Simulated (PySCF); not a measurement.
Species: NbCp2F2, C₁₀H₁₀F₂Nb (doublet state).
Structure used (PBE0-D3(BJ)/def2-SVP), in Å, numbered top down from 1:
```
atom  x, y, z in Å
Nb1    0.5878   -0.0028   -0.0193
C2    -1.2901    0.0696    1.4252
C3    -0.4689    1.1816    1.7609
C4     0.7260    0.6633    2.3309
C5     0.6517   -0.7400    2.3264
C6    -0.5858   -1.1249    1.7500
H7    -2.2990    0.1243    1.0222
H8    -0.7197    2.2345    1.6432
H9     1.5933    1.2518    2.6233
H10    1.4547   -1.4170    2.6114
H11   -0.9412   -2.1455    1.6159
C12   -1.2603   -0.5937   -1.4876
C13   -0.0848   -1.2042   -1.9778
C14    0.8004   -0.1635   -2.3784
C15    0.1544    1.0790   -2.1575
C16   -1.1102    0.8183   -1.5939
H17   -2.1329   -1.1163   -1.0991
H18    0.1222   -2.2719   -2.0184
H19    1.8179   -0.2973   -2.7404
H20    0.5958    2.0610   -2.3168
H21   -1.8389    1.5664   -1.2840
F22    2.0326    1.3012   -0.0462
F23    2.0523   -1.2842   -0.0117
```

The calculation used PySCF, PBE0-D3(BJ)/def2-SVP geometry optimisation, gas phase, def2 core potentials past Kr.

Masses are those of the commonest isotopes; rigid-rotor values at the optimised geometry. The values belong to one conformer.

Question: Give the principal moments of inertia and the rotational constants in MHz.

Answer: Ia = 432.60, Ib = 674.92, Ic = 751.73 u·Å²; 505379 MHz·u·Å²/I gives A = 1168, B = 748.8, C = 672.3 MHz.

Question: What kind of rotor is it?

Answer: An asymmetric top; Ray's κ = -0.691.

Question: Is it planar, by Δ = Ic − Ia − Ib?

Answer: Not planar: Δ = Ic − Ia − Ib = -355.79 u·Å². For a rigid frame Δ = −2 Σ m c², so Σ m c² = 177.89 u·Å² lies off the ab plane: 26.59 from hydrogen and 151.30 from heavier atoms. The atom farthest from that plane is 2.27 Å away.

Question: Predict some low-J microwave lines.

Answer: The dipole components are |μa| = 0.19 D, |μb| = 4.73 D, |μc| = 0.02 D. The squared components, which scale the intensities, stand as 0.00 : 1.00 : 0.00 (a : b : c). Some lines, for components of 0.1 D or more:

```
type  branch         J(Ka,Kc)    MHz  lower level (cm⁻¹)
   a       Q  3(1,2) ← 3(1,3)    458               0.292
   b       Q  3(1,2) ← 3(0,3)    728               0.283
   b       Q  5(1,4) ← 5(0,5)   1246               0.701
   b       Q  4(3,1) ← 4(2,2)   2189               0.539
   b       Q  4(3,2) ← 4(2,3)   2319               0.535
   a       R  2(0,2) ← 1(0,1)   2833               0.047
   b       R  2(2,0) ← 1(1,1)   4263               0.061
   b       R  3(1,3) ← 2(0,2)   4495               0.142
   b       R  4(0,4) ← 3(1,3)   5327               0.292
   b       R  5(1,5) ← 4(0,4)   7066               0.470
   b       R  4(3,2) ← 3(2,1)   7949               0.347
   b       R  5(4,2) ← 4(3,1)  10310               0.612
```

Question: Estimate the classical rotational partition function at 50 K, 100 K and 500 K.

Answer: Point group C1, symmetry number σ = 1; q = (√π/σ)·√((kT/h)³/(ABC)), k/h = 20836.6 MHz/K: 77700 at 50 K, 220000 at 100 K, 2460000 at 500 K.

For this open shell read J as N, the rotation without spin; fine and hyperfine splittings come on top. Stationary, but not proved a minimum. ⟨S²⟩ = 0.754 (exact for a doublet: 0.75). Zero-point vibration and centrifugal distortion are left out.

The PBE0-D3(BJ)/def2-SVP geometry optimisation behind this (23 atoms in its input) took 40 min of wall time on one thread of Arm Neoverse V1, with a peak memory of 1.9 GiB. The host was shared, so the time is rough.
